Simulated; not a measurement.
The numbers below are computed, except where a source is named.
Pa, configuration [Rn] 5f2 6d1 7s2.

Level of theory: scalar-relativistic Kohn-Sham, PBEsol, spin-unpolarised, spherical densities, finite nucleus; Fermi nuclear charge, rms radius 5.6995 fm; hard spherical wall at 20 bohr (a radial shooting solver on a logarithmic mesh with Libxc functionals).

Energy parts (eV):
part                       energy
total                  -739711.87
kinetic                 864886.48
electron-nucleus      -1868245.10
Hartree                 276050.73
exchange-correlation    -12403.98

Orbitals (lengths in bohr, moments of r in powers of bohr; r(90%) holds 90 % of the orbital's charge):
| orbital | occ. | eigenvalue (eV) | <1/r> | r(90%) | <r> |
|---|---|---|---|---|---|
| 1s | 2 | -112852.1 | 120.2 | 0.0257 | 0.01388 |
| 2s | 2 | -21015.27 | 28.32 | 0.0910 | 0.05829 |
| 2p | 6 | -17538.96 | 23.81 | 0.0885 | 0.05413 |
| 3s | 2 | -5285.562 | 10.45 | 0.221 | 0.1503 |
| 3p | 6 | -4317.207 | 9.180 | 0.231 | 0.1543 |
| 3d | 10 | -3459.336 | 8.529 | 0.217 | 0.1403 |
| 4s | 2 | -1336.156 | 4.558 | 0.466 | 0.3261 |
| 4p | 6 | -1019.472 | 4.022 | 0.506 | 0.3507 |
| 4d | 10 | -694.8836 | 3.633 | 0.539 | 0.3643 |
| 4f | 14 | -348.9640 | 3.287 | 0.562 | 0.3623 |
| 5s | 2 | -294.1906 | 2.045 | 0.963 | 0.6822 |
| 5p | 6 | -196.8713 | 1.766 | 1.09 | 0.7680 |
| 5d | 10 | -93.0948 | 1.457 | 1.32 | 0.9068 |
| 6s | 2 | -45.6520 | 0.8714 | 2.14 | 1.509 |
| 6p | 6 | -22.4274 | 0.6927 | 2.69 | 1.864 |
| 7s | 2 | -4.1882 | 0.3035 | 6.01 | 4.119 |
| 6d | 1 | -2.3921 | 0.3908 | 5.26 | 3.326 |
| 5f | 2 | -2.3852 | 0.8518 | 2.69 | 1.614 |
| 7p | 0 | -1.1438 | 0.2046 | 9.11 | 6.062 |
| 7d | 0 | 0.6825 | 0.1060 | 15.6 | 11.41 |
| 6f | 0 | 1.2940 | 0.08694 | 16.3 | 12.52 |

The highest occupied level is 5f at -2.385 eV. Summed over all electrons, <r^2> = 106.4 bohr^2, which gives a Langevin (diamagnetic) susceptibility term of -84.3 x 10^-6 cm^3/mol. The pressure on the wall is 8.35e-07 GPa.

Run time: the run behind this took 0.19 s of wall time on one thread (processor not recorded).
